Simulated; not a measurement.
`[F][Zn][BH][SiH3]` + CH₃NH₂ → `CNB[SiH3]` + `[F][ZnH]` at 700 K and 1 bar (cleavage of the B–Zn bond).

Computed with an electronic-structure code on PBE0-D4/def2-TZVP structures; ΔE is electronic, products minus reactants. CCSD(T)/CBS adds triple-zeta CCSD(T) − MP2 to the extrapolated MP2 energy (def2 sets, frozen cores). Scalar relativity is left out up to krypton. One conformer a species, not always the lowest.

```csv
species,CCSD(T)/CBS energy (Eh),H − E (kJ/mol),S (J/(mol·K))
`[F][Zn][BH][SiH3]`,-2194.43736,171.5,460.2
CH₃NH₂,-95.75281,207.6,296.6
`CNB[SiH3]`,-411.45901,322.8,448.9
`[F][ZnH]`,-1878.79355,52.0,275.4
```

H − E and S are ideal-gas, rigid-rotor, harmonic terms from PBE0-D4/def2-TZVP, for one conformer and one mirror image of each species. 1 Eh = 2625.50 kJ/mol, R = 8.31446 J/(mol·K).

**Question.** By hand: ΔE, ΔH, ΔS and ΔG.

**Answer.** ΔE = (-411.45901) + (-1878.79355) − (-2194.43736) − (-95.75281) = -0.06239 Eh = -163.8 kJ/mol. Δ(H − E) = 322.8 + 52.0 − 171.5 − 207.6 = -4.3, so ΔH = -168.1 kJ/mol. ΔS = 448.9 + 275.4 − 460.2 − 296.6 = -32.5 J/(mol·K). ΔG = -168.1 − 700 × (-32.5)/1000 = -145.3 kJ/mol.

**Question.** By hand: the equilibrium constant, and the temperature at which ΔG would vanish if ΔH and ΔS stayed fixed.

**Answer.** log₁₀ K = −ΔG/(RT ln 10) = 10.8. ΔG = 0 at ΔH/ΔS = 5172 K, far beyond where these terms or the molecules hold.

ΔH outweighs TΔS. A doubt of 5 kJ/mol in ΔE shifts log₁₀ K by 0.4 here. Other conformers and mirror images would add mixing entropy, several J/(mol·K) or more a flexible species. These are equilibria of isolated gas molecules and say nothing of rates. Largest T1 diagnostic: 0.018 (customary marks: 0.02 for closed shells, 0.045 for open ones).

Wall times of runs on species here (3 to 12 atoms): PBE0-D4/def2-TZVP relaxation (4 runs), 4.4 to 39 s each; PBE0-D4/def2-TZVP vibrational analysis (4 runs), 9.5 s to 3.5 min each. They ran on 2 to 4 threads of various AMD EPYC and Arm Neoverse processors (where recorded). Some hosts were shared with other jobs. The program was a development build.
